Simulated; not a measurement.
Born–Oppenheimer molecular dynamics of Ge₂H₆ (8 atoms, charge 0, multiplicity 1). It starts from a relaxed structure.

The calculation used RKS PBE/def2-SVP.

| Quantity | Value |
| --- | --- |
| ensemble | NVT, Langevin thermostat |
| time step | 0.5 fs |
| steps asked | 166 |
| set temperature | 700 K |
| friction | 0.001 /fs |
| seed | 497841 |

Frames 0.5 fs apart, positions in Å, forces in eV/Å.

Velocities at 75.0 fs (Å/ps):

```
Ge 1.80 1.14 -0.04
Ge -2.65 -1.19 3.15
H -18.77 0.03 -1.67
H -0.90 -17.01 -2.31
H 9.91 -5.93 8.53
H -35.59 6.32 -27.23
H 19.02 29.47 -1.71
H 32.42 8.27 -8.96
```

```xyz
8
Properties=species:S:1:pos:R:3:forces:R:3 time_fs=75.0 energy_less_start_eV=0.466 T=353
Ge 0.141 0.051 0.002 -0.17 -0.35 0.64
Ge -0.181 -0.078 2.490 -0.94 -0.71 -0.37
H -1.832 0.040 2.711 1.47 0.05 0.02
H 0.186 -1.602 2.799 -0.02 0.69 0.36
H 0.663 1.031 3.286 -0.46 -0.65 -0.32
H 1.246 1.111 -0.055 0.35 0.11 -0.50
H -1.195 0.709 -0.357 -0.23 0.15 -0.46
H 0.366 -1.268 -0.888 0.00 0.72 0.62
8
Properties=species:S:1:pos:R:3:forces:R:3 time_fs=75.5 energy_less_start_eV=0.482 T=322
Ge 0.142 0.051 0.002 -0.26 -0.44 0.64
Ge -0.182 -0.079 2.492 -0.94 -0.77 -0.36
H -1.839 0.040 2.710 1.53 0.05 0.02
H 0.185 -1.610 2.798 -0.05 0.77 0.35
H 0.667 1.027 3.290 -0.49 -0.66 -0.33
H 1.229 1.113 -0.070 0.51 0.22 -0.47
H -1.186 0.724 -0.359 -0.27 0.11 -0.46
H 0.382 -1.264 -0.892 -0.04 0.72 0.63
8
Properties=species:S:1:pos:R:3:forces:R:3 time_fs=76.0 energy_less_start_eV=0.491 T=308
Ge 0.143 0.052 0.002 -0.35 -0.51 0.63
Ge -0.183 -0.080 2.494 -0.92 -0.82 -0.37
H -1.843 0.040 2.709 1.55 0.05 0.02
H 0.185 -1.616 2.798 -0.07 0.83 0.33
H 0.670 1.022 3.293 -0.49 -0.65 -0.33
H 1.213 1.116 -0.085 0.65 0.34 -0.45
H -1.177 0.740 -0.361 -0.29 0.06 -0.46
H 0.397 -1.259 -0.894 -0.08 0.72 0.63
8
Properties=species:S:1:pos:R:3:forces:R:3 time_fs=76.5 energy_less_start_eV=0.490 T=305
Ge 0.144 0.053 0.002 -0.44 -0.52 0.64
Ge -0.184 -0.080 2.495 -0.89 -0.87 -0.40
H -1.842 0.040 2.708 1.53 0.05 0.02
H 0.185 -1.620 2.798 -0.08 0.86 0.32
H 0.672 1.015 3.296 -0.49 -0.63 -0.32
H 1.200 1.120 -0.101 0.77 0.42 -0.43
H -1.169 0.756 -0.365 -0.30 0.00 -0.45
H 0.412 -1.252 -0.895 -0.11 0.69 0.62
8
Properties=species:S:1:pos:R:3:forces:R:3 time_fs=77.0 energy_less_start_eV=0.479 T=313
Ge 0.144 0.053 0.002 -0.50 -0.48 0.65
Ge -0.186 -0.081 2.497 -0.85 -0.92 -0.44
H -1.839 0.040 2.706 1.49 0.05 0.03
H 0.185 -1.621 2.798 -0.09 0.87 0.31
H 0.673 1.008 3.297 -0.47 -0.59 -0.30
H 1.188 1.125 -0.119 0.85 0.48 -0.40
H -1.162 0.771 -0.369 -0.29 -0.06 -0.44
H 0.426 -1.244 -0.895 -0.14 0.64 0.59
8
Properties=species:S:1:pos:R:3:forces:R:3 time_fs=77.5 energy_less_start_eV=0.458 T=340
Ge 0.145 0.054 0.002 -0.54 -0.38 0.68
Ge -0.187 -0.081 2.498 -0.79 -0.96 -0.50
H -1.832 0.040 2.704 1.42 0.06 0.04
H 0.185 -1.621 2.800 -0.10 0.87 0.30
H 0.672 0.999 3.298 -0.44 -0.53 -0.27
H 1.177 1.132 -0.137 0.89 0.50 -0.37
H -1.154 0.787 -0.374 -0.29 -0.12 -0.42
H 0.440 -1.233 -0.893 -0.16 0.56 0.54
8
Properties=species:S:1:pos:R:3:forces:R:3 time_fs=78.0 energy_less_start_eV=0.430 T=366
Ge 0.146 0.054 0.002 -0.55 -0.22 0.71
Ge -0.189 -0.082 2.499 -0.72 -1.00 -0.57
H -1.822 0.040 2.703 1.31 0.07 0.06
H 0.185 -1.620 2.802 -0.10 0.85 0.29
H 0.670 0.989 3.298 -0.39 -0.46 -0.23
H 1.169 1.141 -0.156 0.90 0.48 -0.33
H -1.147 0.803 -0.381 -0.28 -0.18 -0.40
H 0.453 -1.222 -0.891 -0.17 0.47 0.48
8
Properties=species:S:1:pos:R:3:forces:R:3 time_fs=78.5 energy_less_start_eV=0.397 T=415
Ge 0.146 0.055 0.002 -0.54 0.00 0.74
Ge -0.190 -0.082 2.501 -0.62 -1.05 -0.66
H -1.809 0.040 2.701 1.16 0.08 0.07
H 0.184 -1.617 2.804 -0.09 0.82 0.28
H 0.667 0.978 3.297 -0.33 -0.38 -0.18
H 1.162 1.151 -0.177 0.86 0.42 -0.29
H -1.141 0.818 -0.387 -0.26 -0.24 -0.37
H 0.466 -1.208 -0.888 -0.18 0.35 0.41
8
Properties=species:S:1:pos:R:3:forces:R:3 time_fs=79.0 energy_less_start_eV=0.364 T=435
Ge 0.147 0.055 0.002 -0.52 0.28 0.77
Ge -0.192 -0.083 2.502 -0.51 -1.10 -0.77
H -1.793 0.039 2.700 0.97 0.09 0.09
H 0.183 -1.612 2.807 -0.09 0.76 0.27
H 0.663 0.966 3.296 -0.26 -0.27 -0.11
H 1.158 1.162 -0.198 0.79 0.33 -0.23
H -1.135 0.833 -0.395 -0.22 -0.31 -0.34
H 0.478 -1.195 -0.884 -0.17 0.22 0.32
8
Properties=species:S:1:pos:R:3:forces:R:3 time_fs=79.5 energy_less_start_eV=0.335 T=452
Ge 0.148 0.056 0.002 -0.49 0.59 0.79
Ge -0.193 -0.084 2.504 -0.38 -1.14 -0.89
H -1.775 0.038 2.699 0.74 0.11 0.11
H 0.182 -1.606 2.810 -0.07 0.68 0.27
H 0.658 0.953 3.295 -0.16 -0.15 -0.04
H 1.155 1.174 -0.220 0.70 0.21 -0.17
H -1.130 0.847 -0.404 -0.18 -0.39 -0.31
H 0.489 -1.180 -0.880 -0.16 0.07 0.23
8
Properties=species:S:1:pos:R:3:forces:R:3 time_fs=80.0 energy_less_start_eV=0.316 T=461
Ge 0.149 0.056 0.003 -0.46 0.93 0.82
Ge -0.194 -0.084 2.505 -0.21 -1.18 -1.02
H -1.755 0.038 2.699 0.46 0.14 0.14
H 0.180 -1.599 2.813 -0.05 0.59 0.27
H 0.652 0.940 3.294 -0.06 -0.02 0.05
H 1.153 1.186 -0.242 0.60 0.09 -0.10
H -1.127 0.860 -0.413 -0.13 -0.46 -0.27
H 0.500 -1.166 -0.875 -0.15 -0.09 0.12
8
Properties=species:S:1:pos:R:3:forces:R:3 time_fs=80.5 energy_less_start_eV=0.311 T=469
Ge 0.149 0.057 0.003 -0.43 1.28 0.84
Ge -0.196 -0.085 2.507 -0.02 -1.22 -1.16
H -1.734 0.038 2.699 0.14 0.16 0.17
H 0.178 -1.591 2.818 -0.03 0.48 0.27
H 0.646 0.927 3.293 0.05 0.12 0.14
H 1.153 1.198 -0.263 0.49 -0.05 -0.03
H -1.123 0.873 -0.423 -0.08 -0.53 -0.23
H 0.510 -1.151 -0.870 -0.12 -0.25 0.02
```

Of the whole run (83 fs, mean temperature of the second half 380 K): The mean temperature of the second half is 46 % below the set value. A run of 0.083 ps of so small a system gives no equilibrium averages.

Time of the run: 3.6 min on 2 threads of Arm Neoverse V1 (shared host), peak memory 0.13 GiB.
